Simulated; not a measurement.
Geometry (Å), basis def2-TZVP:
```xyz
1

Yb     0.00000     0.00000     0.00000
```

Output of a run of the program:

```
Functional definition: SVWN5
integrals: 0.03 GiB planned
733 factors; their error is unknown
mean field: 0.33 GiB planned
mean field evaluation 1: about -31507.5532 eV, gradient 1.4e2 eV
mean field evaluation 2: about -31391.1989 eV, gradient 4.4e2 eV
mean field evaluation 4: about -31528.0825 eV, gradient 2.8e1 eV
mean field evaluation 8: about -31528.7675 eV, gradient 4.3e-2 eV
mean field evaluation 16: about -31528.7675 eV, gradient 4.0e-5 eV
mean field evaluation 32: about -31523.8668 eV, gradient 8.6e0 eV
mean field evaluation 64: about -31524.7646 eV, gradient 8.7e0 eV
mean field evaluation 96: about -31507.5916 eV, gradient 1.4e2 eV
mean field evaluation 128: about -31528.3855 eV, gradient 2.1e1 eV
mean field evaluation 160: about -31528.3865 eV, gradient 2.1e1 eV
mean field evaluation 192: about -31528.7675 eV, gradient 4.4e-4 eV
mean field -31528.76745298 eV, -1158.6608329309 hartree, gradient 3.5e-5 eV, S^2 0.750233; 11 other end points of the search recorded, 0 dependent functions left out
reference -31528.76746815 eV, -1158.6608334882 hartree; 21, 20 occupied and 75, 76 virtual orbitals, 733 factors
Total energy: -31528.76746815 eV, -1158.6608334882 hartree
```

Q: Write an input that produces this run.

A: This is not unique; one that fits is 
Input:
```yaml
crystal:
  periodic: [false, false, false]
  atoms:
    - {symbol: Yb, position_ang: [0.00000000, 0.00000000, 0.00000000]}
basis:
  gaussian:
    orbitals: def2-TZVP
hamiltonian:
  xc: {name: SVWN5}
total_charge: 1
magnetization: {spin_polarized: true, initial_magnetization: 1}
scf: {lower_state_search: full}
```
